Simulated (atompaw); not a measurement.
**Pseudopotential generation for Md: PAW (atompaw), PBE, scalar-relativistic.**

| Item | Value |
| --- | --- |
| Element | Md (Z = 101) |
| Generator | atompaw 4.2.0.5 |
| Type | PAW |
| Functional | PBE |
| Relativity | scalar-relativistic |
| Frozen core | [Xe] 4f14 5d10 |
| Valence charge | 23 |
| Reference configuration | 5f13 6s2 6p6 6d0 7s1.75 7p0 (charge +0.25) |
| Partial waves | 6s (bound): rc 2.15 bohr; 7s (bound): rc 3.00 bohr; 6p (bound): rc 2.90 bohr; 7p (bound, empty): rc 3.00 bohr; 6d (bound, empty): rc 3.00 bohr; 6d channel at 3.7 Ry: rc 3.00 bohr; 5f (bound): rc 1.50 bohr; 5f channel at 4.65 Ry: rc 1.50 bohr |
| Local potential | bessel scheme, radius 2.45 bohr |
| Core correction | smooth core density matched at 2.35 bohr |
| Augmentation charge | besselshape compensation charge, radius 2.95 bohr; PAW radius 3.00 bohr; waves and projectors: custom rrkj gramschmidtortho |

All-electron outer shells of the reference configuration (PBE, scalar-relativistic, ld1.x):

```json
{"shell": "5p", "level (eV)": "-293.77", "outermost node (bohr)": "0.35", "outermost maximum (bohr)": "0.60"}
{"shell": "5d", "level (eV)": "-143.11", "outermost node (bohr)": "0.37", "outermost maximum (bohr)": "0.67"}
{"shell": "6s", "level (eV)": "-63.63", "outermost node (bohr)": "0.65", "outermost maximum (bohr)": "1.12"}
{"shell": "6p", "level (eV)": "-26.88", "outermost node (bohr)": "0.75", "outermost maximum (bohr)": "1.38"}
{"shell": "5f", "level (eV)": "-7.00", "outermost node (bohr)": "0.36", "outermost maximum (bohr)": "0.81"}
{"shell": "7s", "level (eV)": "-5.41", "outermost node (bohr)": "1.47", "outermost maximum (bohr)": "3.11"}
{"shell": "7p", "level (eV)": "-1.80", "outermost node (bohr)": "1.96", "outermost maximum (bohr)": "4.76"}
{"shell": "6d", "level (eV)": "-1.65", "outermost node (bohr)": "0.89", "outermost maximum (bohr)": "2.39"}
```

Results:

```
Cutoffs needed                                           : 90 Ry and 140 Ry (the cutoffs (Ry, on a coarse ladder) from which the occupation-weighted sum of valence levels, in a spherical-Bessel basis at the reference potential, stays within 10 and 1 mRy of its value at 400 Ry)
Ghost test                                               : no extra level below or beside the all-electron valence levels (s, p, d, f tested) (spherical-Bessel basis up to 400 Ry, 20 bohr box)
Lowest eigenvalue of the overlap operator                : 0.09 (p channel)
Overlap eigenvalues printed by atompaw (projector basis) : 0.253, 0.303, 0.747, 1.69, 8.2, 12, 12.7, 18.8
Share of each valence orbital outside the PAW sphere     : 6s 0 %, 7s 67 %, 6p 2 %, 7p 94 %, 6d 58 %, 5f 1 %
```

Generation and tests took about 9.6 s on one core of a shared server CPU.
